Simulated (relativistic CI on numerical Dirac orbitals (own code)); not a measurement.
Crystal-field levels of Cm³⁺, 5f7

Calculated by Dirac-Coulomb-Breit CI, KLI orbitals optimised for each configuration, a model potential for QED, valence Slater integrals scaled by 0.7, one configuration in a parametric crystal field (own radial code).

Field parameters in Wybourne normalisation. The field is a parameter set, without covalency.

S and J are read from ⟨S²⟩ = S(S + 1) and ⟨J²⟩ = J(J + 1) of each level; they are not fictitious spins.

C2v, B20 = 140, B22 = -770, B40 = -770, B42 = -270, B44 = -1180, B60 = 100, B62 = -230, B64 = -1290, B66 = -210 cm⁻¹, the lowest 16 levels:

```csv
E (cm⁻¹),Degeneracy,S,J
0.0,2,3.23,3.50
20.6,2,3.23,3.50
34.8,2,3.23,3.50
44.0,2,3.23,3.50
13774,2,1.99,3.51
14020,2,1.99,3.52
14242,2,1.99,3.51
14439,2,2.01,3.51
17593,2,2.29,2.58
17797,2,2.29,2.63
17916,2,2.30,2.63
18440,2,2.21,3.54
18635,2,2.22,3.50
18673,2,2.21,3.48
18781,2,2.23,3.50
19390,2,2.10,4.50
```

Principal g values of the ground doublet: 0.28, 0.43, 13.03.

D3d, B20 = -180, B40 = -3500, B43 = 4400, B60 = -30, B63 = -540, B66 = 1090 cm⁻¹, the lowest 16 levels:

```csv
E (cm⁻¹),Degeneracy,Irrep,S,J
0.0,2,Γ4,3.22,3.50
27.6,2,Γ5+Γ6,3.23,3.50
31.7,2,Γ4,3.23,3.50
47.8,2,Γ4,3.23,3.50
13160,2,Γ4,1.97,3.52
14052,2,Γ4,2.00,3.53
14086,2,Γ5+Γ6,2.01,3.54
14707,2,Γ4,2.04,3.53
17142,2,Γ4,2.28,2.65
17788,2,Γ4,2.28,2.87
17885,2,Γ5+Γ6,2.29,2.68
18188,2,Γ5+Γ6,2.18,3.71
18293,2,Γ4,2.19,3.68
18417,2,Γ4,2.24,3.48
18636,2,Γ4,2.19,3.56
19270,2,Γ5+Γ6,2.13,4.28
```

Principal g values of the ground doublet: 4.79, 6.18, 6.18.

The next free-ion level lies 14127 cm⁻¹ above the lowest; the field splits the ground level into components whose J stays near 7/2 as long as their spread is small against that gap.

Levels of this model without a field, named by their leading LS term (the scale mimics covalency, so terms lie below those of the real free ion): 8S°_7/2 0, 4D°_7/2 14127, 6P°_5/2 17821, 6I°_7/2 18619, 6I°_9/2 19658, 6P°_3/2 20039, 6I°_17/2 21199, 6I°_11/2 21809 cm⁻¹.
